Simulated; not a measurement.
Tl, configuration [Hg] 6p0.75 7p0.25 (fractional occupations, a model configuration).

All-electron calculation, scalar-relativistic Kohn-Sham, PBEsol, spin-polarised, spherical densities, finite nucleus; open shells are filled with parallel spins first (spin-orbit coupling, left out, can overturn this in heavy ions); Fermi nuclear charge, rms radius 5.4759 fm. Program: a radial shooting solver on a logarithmic mesh with Libxc functionals.

Energy parts (hartree):
| part | energy |
|---|---|
| total | -20235.2044 |
| kinetic | 22774.6794 |
| electron-nucleus | -50453.6698 |
| Hartree | 7816.5431 |
| exchange-correlation | -372.7571 |

Orbitals (lengths in bohr, moments of r in powers of bohr; r(90%) holds 90 % of the orbital's charge):
| orbital | occ. | eigenvalue (hartree) | <r^4> | r(90%) |
|---|---|---|---|---|
| 1s up | 1 | -3143.985 | 3.762e-07 | 0.0299 |
| 1s down | 1 | -3143.985 | 3.762e-07 | 0.0299 |
| 2s up | 1 | -559.8788 | 0.00005456 | 0.107 |
| 2s down | 1 | -559.8788 | 0.00005456 | 0.107 |
| 2p up | 3 | -481.8090 | 0.00004490 | 0.102 |
| 2p down | 3 | -481.8089 | 0.00004490 | 0.102 |
| 3s up | 1 | -133.6660 | 0.001963 | 0.261 |
| 3s down | 1 | -133.6659 | 0.001963 | 0.261 |
| 3p up | 3 | -111.1839 | 0.002177 | 0.268 |
| 3p down | 3 | -111.1837 | 0.002177 | 0.268 |
| 3d up | 5 | -87.82627 | 0.001672 | 0.252 |
| 3d down | 5 | -87.82620 | 0.001672 | 0.252 |
| 4s up | 1 | -29.84937 | 0.04325 | 0.561 |
| 4s down | 1 | -29.84924 | 0.04325 | 0.561 |
| 4p up | 3 | -22.47562 | 0.05800 | 0.605 |
| 4p down | 3 | -22.47547 | 0.05800 | 0.605 |
| 4d up | 5 | -13.81730 | 0.07873 | 0.655 |
| 4d down | 5 | -13.81713 | 0.07873 | 0.655 |
| 4f up | 7 | -4.23389 | 0.1373 | 0.745 |
| 4f down | 7 | -4.23369 | 0.1373 | 0.745 |
| 5s up | 1 | -4.85303 | 1.074 | 1.25 |
| 5s down | 1 | -4.85278 | 1.074 | 1.25 |
| 5p up | 3 | -2.83769 | 1.976 | 1.46 |
| 5p down | 3 | -2.83747 | 1.972 | 1.46 |
| 5d up | 5 | -0.61146 | 9.607 | 2.14 |
| 5d down | 5 | -0.60875 | 9.306 | 2.13 |
| 6s up | 1 | -0.39763 | 76.25 | 3.64 |
| 6s down | 1 | -0.38205 | 73.77 | 3.61 |
| 6p up | 0.75 | -0.12592 | 420.0 | 5.56 |
| 6p down | 0 | -0.10487 | 426.0 | 5.56 |
| 7p up | 0.25 | -0.01788 | 92520 | 21.5 |

The highest occupied level is 7p up at -0.487 eV. The configuration is held as typed, so some empty levels lie below it. The density falls to 0.001 e/bohr^3 at r = 4.42 bohr. The spin density at the nucleus is -5.971 e/bohr^3 (1s -0.123, 2s 0.050, 3s 0.032, 4s -0.008, 5s 0.195, 6s -6.118). Spin moment in Bohr magnetons: 1.

Run time: the run behind this took 0.49 s of wall time on one thread (processor not recorded).
